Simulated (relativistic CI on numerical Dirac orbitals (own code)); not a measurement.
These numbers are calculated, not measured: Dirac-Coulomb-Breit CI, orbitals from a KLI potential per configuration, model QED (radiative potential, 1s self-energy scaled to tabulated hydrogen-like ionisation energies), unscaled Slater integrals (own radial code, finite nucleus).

The strongest absorption lines from the ground level of an ion, among the configurations computed and to levels below about 486 eV (vacuum wavelength in Å, gf): 25.517 (0.0069), 25.531 (0.089), 25.581 (4.1), 25.599 (5.3), 25.770 (0.0049), 26.833 (4.2), 27.207 (0.045), 27.358 (0.26).

Which ion is it?
A. Sg⁴⁹⁺
B. Cf⁴¹⁺
C. Sg⁴⁷⁺
D. No⁴⁵⁺

A. Sg⁴⁹⁺ has 57 electrons and the ground level 4s2.4p6.4d10.4f11 4I°_15/2; the strongest line goes to 4s2.4p6.4d9.4f12 4H_13/2. The pattern of lines fixes the number of electrons, and along that sequence the line energies rise steadily with the charge (about as its square where n changes within one kind of shell, about linearly where n is kept but much faster in heavy ions where fine structure, which grows about as Z⁴, sets the gap, and irregularly where shells cross), which fixes Z. Configurations outside the model, such as inner-shell arrays, can give stronger lines. At this charge energies of transitions that change n are usually good to better than 1 %, and those within a shell (Δn = 0) to a few per cent.

LS names give the leading component of a level, which can be under half, so a name can repeat, a term be missing and a line seem to break the LS rules.

The calculation behind this took 3 s of wall time on one thread (processor not recorded).
